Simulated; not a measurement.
Values are calculated unless marked as measured or tabulated.
Fm80.4+, configuration [Ne] 3s2 3p5.6 3d2 (fractional occupations, a model configuration). Level of theory: scalar-relativistic Kohn-Sham, LDA (Slater exchange, Perdew-Wang correlation), spin-unpolarised, spherical densities, finite nucleus; Fermi nuclear charge, rms radius 5.89 fm (estimated from 0.836 A^(1/3) + 0.57 fm) (a radial shooting solver on a logarithmic mesh with Libxc functionals).

Radial electron density D(r) = 4 pi r^2 rho(r):

r (bohr)   D(r) (e/bohr)
0.0006898          21.89
0.0008561          28.56
0.001063           36.91
0.001308           46.76
0.001624           59.01
0.002015           73.28
0.002481           88.59
0.003079           105.4
0.003821           121.7
0.004743           135.7
0.005839           144.9
0.007247           148.0
0.008995           144.2
0.01116            135.6
0.01374            127.8
0.01706            127.6
0.02117            140.8
0.02628            164.3
0.03235            183.4
0.04015            181.0
0.04983            149.6
0.06135            109.2
0.07614            86.92
0.0945             92.17
0.1173             95.98
0.1444             73.63
0.1792             35.84
0.2224             10.15
0.2761             1.508
0.3399            0.1158
0.4218          0.003202

D(r) has 3 maxima, at r = 0.00713, 0.0356, 0.110 bohr, and minima at 0.0155, 0.0799 bohr, inside which lie 1.85, 10.70 electrons.

Timing: the run behind this took 0.06 s (wall time) on one thread (processor not recorded).
